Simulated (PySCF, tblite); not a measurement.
A set of runs on `O=[C]([GeH3])n1cccc1`; the geometry of each is named by its level. Settings lines and outputs come from a driver script.

Compound: C5H7GeNO.
SMILES with atom numbers: `[O:1]=[C:2]([GeH3:3])[n:4]1[cH:5][cH:6][cH:7][cH:8]1` (hydrogens: H9, H10, H11 on Ge3; H12 on C5; H13 on C6; H14 on C7; H15 on C8)

Step 1: GFN2-xTB geometry optimisation, gas phase (tblite 0.8.0) (from a force-field or distance-geometry start)
```json
{"job": {"kind": "relax", "xc": "GFN2-xTB", "basis": "xTB"}, "charge": 0, "multiplicity": 1}
```
```
step      E/eV     max force
  0    -629.85162    4.293
  1    -630.14342    3.774
  2    -630.25523    0.934
...
103    -630.42555    0.016
104    -630.42556    0.015
105    -630.42559    0.011
106    -630.42562    0.011
107    -630.42564    0.009
```

Energy lowered by 13.2 kcal/mol over 107 steps; largest atomic force 0.009 eV/Å at the end. «max force» is the largest atomic force in eV/Å.

Hardware: one thread of an Arm Neoverse N1 (shared host).

Step 2: GFN2-xTB harmonic vibrations, gas phase (tblite 0.8.0) (on the GFN2-xTB geometry)
```json
{"job": {"kind": "ir", "xc": "GFN2-xTB", "basis": "xTB"}, "charge": 0, "multiplicity": 1}
```
```
(table of modes left out)
```

39 modes from 68 to 3186 cm⁻¹ (unscaled, harmonic); zero-point energy 63.6 kcal/mol; all wavenumbers are real at this level.

Hardware: one thread, Arm Neoverse N1 (aarch64) (shared host).

Step 3: TDDFT wB97X-D/def2-SVPD, vertical, gas phase, core orbitals frozen in the response (PySCF 2.14.0, density-fitted response routines) (on the GFN2-xTB geometry)
```json
{"job": {"kind": "uv", "xc": "wB97X-D", "basis": "def2-SVPD", "nstates": 8, "ntriplets": 3}, "charge": 0, "multiplicity": 1}
```
```
...
Static polarisability (au): isotropic 97.013, principal 65.637 99.298 126.104
Singlet excitations
state   eV       nm        f      main configurations
  1   4.4017    281.7   0.00261   H-1->L 0.94
  2   4.7844    259.1   0.01544   H->L 0.99
  3   5.7851    214.3   0.28724   H-2->L 0.89
  4   6.7847    182.7   0.00049   H->L+1 0.47, H->L+2 0.24, H->L+5 0.12
  5   7.1389    173.7   0.16201   H->L+3 0.84
  6   7.4316    166.8   0.02895   H-1->L+1 0.55, H-1->L+2 0.32
  7   7.5295    164.7   0.01214   H->L+2 0.40, H->L+1 0.20
  8   7.5635    163.9   0.01937   H->L+4 0.44, H->L+5 0.20, H->L+2 0.12
Triplet excitations (Tamm-Dancoff, eV): 3.5914 3.8565 4.5146
```

HOMO -8.69 eV, LUMO 0.25 eV; lowest singlet 4.40 eV; lowest triplet 3.59 eV (Tamm–Dancoff); mean polarisability 97.0 au.

On one thread of an Arm Neoverse V2, shared host, this took 71 s of wall time and 1.0 GiB of memory at its peak.

Geometry of the electronic-property runs (GFN2-xTB):
```
atom  x, y, z in Å
O1    -1.272   -1.529    1.229
C2    -1.046   -0.721    0.361
Ge3   -2.540   -0.004   -0.752
N4     0.229   -0.267    0.108
C5     1.368   -0.659    0.778
C6     2.426    0.007    0.253
C7     1.929    0.848   -0.783
C8     0.588    0.657   -0.848
H9    -2.676    1.482   -0.618
H10   -2.344   -0.295   -2.209
H11   -3.789   -0.660   -0.280
H12    1.306   -1.382    1.567
H13    3.450   -0.077    0.559
H14    2.513    1.506   -1.396
H15   -0.147    1.103   -1.495
```

 (This holds for the electronic-property runs.)

One conformer stands for the species.

wB97X-D is run here without its empirical dispersion term; that term would change no orbital, density or response property at a fixed geometry.
